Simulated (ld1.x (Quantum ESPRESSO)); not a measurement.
u(r) = r·R(r): atom against pseudo-atom (At)

Columns: radius, all-electron u(r) and pseudo u(r) of the 6s shell (level -19.37 eV) of astatine in the configuration [Xe] 4f14 5d10 6s2 6p5; PBE, scalar-relativistic, TM scheme, ld1.x (Quantum ESPRESSO) 7.5.

```tsv
r (bohr)	all-electron	pseudo
0.113	0.2020	-0.0178
0.225	-0.1855	-0.0372
0.338	-0.2243	-0.0607
0.450	0.1329	-0.0899
0.563	0.3968	-0.1283
0.675	0.4300	-0.1777
0.788	0.2886	-0.2418
0.900	0.0642	-0.3206
1.013	-0.1777	-0.4142
1.125	-0.3931	-0.5161
1.238	-0.5677	-0.6193
1.350	-0.6945	-0.7109
1.463	-0.7790	-0.7823
1.575	-0.8260	-0.8262
1.688	-0.8435	-0.8435
1.800	-0.8381	-0.8381
1.913	-0.8156	-0.8156
2.025	-0.7814	-0.7814
2.138	-0.7389	-0.7389
2.250	-0.6919	-0.6919
2.363	-0.6420	-0.6420
2.475	-0.5920	-0.5920
2.588	-0.5422	-0.5422
2.700	-0.4946	-0.4946
2.813	-0.4488	-0.4488
2.925	-0.4061	-0.4061
```

(1) How many radial nodes do the two functions have?

(2) At about which radius was the pseudo-wave matched?

(3) Where does each function peak?

(4) Is the pseudo-wave norm-conserving?

Results:

(1) The all-electron 6s function has n − l − 1 = 5 (the table is too coarse to show those close to the nucleus); the pseudo-wave has 0, since the states of the same l below it are removed with the core.

(2) 1.75 bohr. The columns agree to 0.0005 from 1.57 bohr on; several derivatives are matched, so the curves merge somewhat inside the radius.

(3) Outermost all-electron maximum near 1.69 bohr, pseudo maximum near 1.69 bohr (to the table’s step).

(4) Yes: the TM scheme keeps the norm inside the radius equal to the all-electron one, which fixes the energy derivative of the logarithmic derivative at the level.

Time and hardware: the calculation behind this took 1.9 s on one thread (processor not recorded).
